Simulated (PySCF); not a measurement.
C₄H₆BF, SMILES C1=CB(CC1)F. Heavy atoms are numbered as in [F:1][B:2]1[CH:3]=[CH:4][CH2:5][CH2:6]1. Hydrogens are named by the atom that carries them.

Geometry optimised at TPSSh-D3(BJ)/def2-SVP. This is a generated structure with no PubChem entry under its InChIKey; it may be hypothetical. One conformer was computed; it need not be the lowest.

These are PBE/def2-TZVP (PySCF) values and carry that method's errors.

ESP charges are fitted to the potential on shells at 1.4 to 2.0 van der Waals radii. Atomic charges (e), one atom of each kind:

```tsv
atom	meta-Löwdin	ESP fit	Löwdin	Mulliken	IAO
F1	-0.27	-0.32	0.34	-0.23	-0.29
B2	0.37	0.60	-0.67	0.33	0.46
C3 (CH)	-0.26	-0.47	-0.08	-0.22	-0.32
C4 (CH)	-0.04	-0.01	-0.08	-0.11	-0.07
C5 (CH2)	-0.20	-0.10	-0.22	-0.09	-0.26
C6 (CH2)	-0.35	-0.31	-0.19	-0.33	-0.45
H on C3	0.12	0.18	0.15	0.10	0.15
H on C4	0.12	0.10	0.14	0.11	0.15
H on C5	0.12	0.08	0.15	0.11	0.15
H on C6	0.13	0.09	0.16	0.12	0.16
```

Computed Mayer and Wiberg (Löwdin basis) orders of the bonds:
```
bond   Mayer  Wiberg
-----  -----  ------
F1–B2   1.24    2.07
B2–C3   1.08    1.24
C3–C4   1.77    1.87
C4–C5   1.03    1.21
B2–C6   1.02    1.18
C5–C6   1.03    1.15
```
